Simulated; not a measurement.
Exchange energies: the exact (Fock) value of the Kohn-Sham orbitals and density-functional approximations, in hartree. Species: Pu14+ [Hg]; Cl2+ [Ne] 3s2 3p3; Cr20+ [He] 2s2; Nd13+ [Kr] 4d10 5s1. Method: non-relativistic Kohn-Sham, r2SCAN, spin-polarised, spherical densities, point nucleus; meta-GGA in the generalised Kohn-Sham scheme; computed with a radial shooting solver on a logarithmic mesh with Libxc functionals. Every spin shell is full or empty, so the densities are truly spherical. Functionals are evaluated on that one density, not self-consistently.

\begin{tabular}{lrrrr}
functional & Pu14+ & Cl2+ & Cr20+ & Nd13+ \\ \hline
exact & -437.937 & -26.9150 & -19.0626 & -203.859 \\
LDA & -421.95 & -24.787 & -16.689 & -194.32 \\
B88 & -437.98 & -26.901 & -19.042 & -203.84 \\
PBEsol & -430.25 & -25.974 & -18.085 & -199.37 \\
revPBE & -436.61 & -26.868 & -19.109 & -203.22 \\
OPTX & -446.78 & -26.929 & -19.060 & -206.71 \\
AM05 & -422.78 & -25.052 & -17.184 & -195.00 \\
SOGGA & -430.21 & -25.963 & -18.059 & -199.34 \\
B86b & -437.67 & -26.924 & -19.051 & -203.75 \\
APBE & -438.68 & -27.059 & -19.182 & -204.35 \\
MS2 & -434.81 & -26.933 & -19.165 & -202.55 \\
\end{tabular}

Cost: 4 timed runs behind this needed 0.12 to 0.38 s of wall time each, on one thread (processor not recorded).
